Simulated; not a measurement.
`O[SiH2]C(F)[TeH]` + `CN[SiH3]` → `CN([SiH3])[SiH2]O` + `FC[TeH]`  (ligand exchange at the Si–C bond)

Isolated molecules relaxed with PBE0-D4/def2-TZVP; ΔE leaves out vibrations. CCSD(T)/CBS adds triple-zeta CCSD(T) − MP2 to the extrapolated MP2 energy (def2 sets, frozen cores). Functionals use def2-TZVPP. B3LYP here is the variant with VWN-RPA as its local correlation; programs differ in this. def2 core potentials past Kr. For Te outer-core shells are correlated without core-valence functions, which leaves a few kJ/mol of doubt a bond. One conformer a species, not always the lowest.

(1) Is it downhill or uphill in electronic energy at CCSD(T)/CBS, and by how much? (Estimate.)

(2) What do these levels give: r2SCAN-D4, PBE0-D4, PBE0, B3LYP, HF/def2-QZVPP, SCS-MP2/def2-QZVPP? (Estimate.)

Largest T1 diagnostic among the species: 0.012.

Answers

(1) The calculation gave: Downhill: ΔE = -0.81 eV.

(2) Computed: r2SCAN-D4 -0.79, PBE0-D4 -0.77, PBE0 -0.76, B3LYP -0.80, HF/def2-QZVPP -0.93, SCS-MP2/def2-QZVPP -0.86 eV.

In def2-TZVPP, CCSD(T) changes the Hartree–Fock value by +0.07 eV (the triples alone add +0.01 eV) and MP2 changes it by +0.05 eV. From PBE to PBE0 (25 % exact exchange), in def2-TZVPP and without D4, ΔE moves by −0.05 eV.

Wall-clock times of runs on species here: PBE0-D4/def2-TZVP vibrational analysis (2 runs), 39 s to 2.8 min each. They ran on 2 threads of Intel Xeon Platinum 8488C (where recorded). Some shared hosts; development build.
